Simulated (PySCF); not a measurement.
C2H7S (SMILES C[SH+]C), charge +1, singlet, at a GFN2-xTB geometry.

The PySCF input:
```python
from pyscf import gto, scf, dft

mol = gto.Mole()
mol.atom = '''
    C    -1.407246    0.484381   -0.179960
    S     0.005579   -0.562535    0.268520
    C     1.396017    0.523556   -0.156132
    H    -1.279185    0.913429   -1.168899
    H    -2.306370   -0.125889   -0.146508
    H    -1.489518    1.271962    0.565270
    H     0.025624   -1.307244   -0.865362
    H     1.272844    0.949093   -1.147207
    H     2.311144   -0.061361   -0.107259
    H     1.443573    1.312951    0.590201
'''
mol.basis = 'sto-3g'
mol.charge = 1
mol.spin = 0
mol.verbose = 4
mol.build()

mf = dft.RKS(mol)
mf.xc = 'pbe0'
mf.grids.atom_grid = (99, 590)
mf.grids.prune = None
mf.kernel()
```

Question: What nuclear repulsion energy does PBE0/STO-3G in PySCF give?

Answer: 120.5886 Eh

Question: What is the computed HOMO-LUMO gap (PBE0/STO-3G)?

Answer: 12.46 eV

Question: What number of basis functions does PBE0/STO-3G give?

Answer: 26

Question: What is the computed Mulliken (on the basis functions themselves) charges in atom order (PBE0/STO-3G)?

Answer: C1 -0.31, S2 0.54, C3 -0.31, H4 0.15, H5 0.16, H6 0.16, H7 0.13, H8 0.15, H9 0.16, H10 0.16

Question: Predict the HOMO energy from PBE0/STO-3G.

Answer: -14.53 eV

Question: What total energy does PBE0/STO-3G give?

Answer: -472.8328 Eh
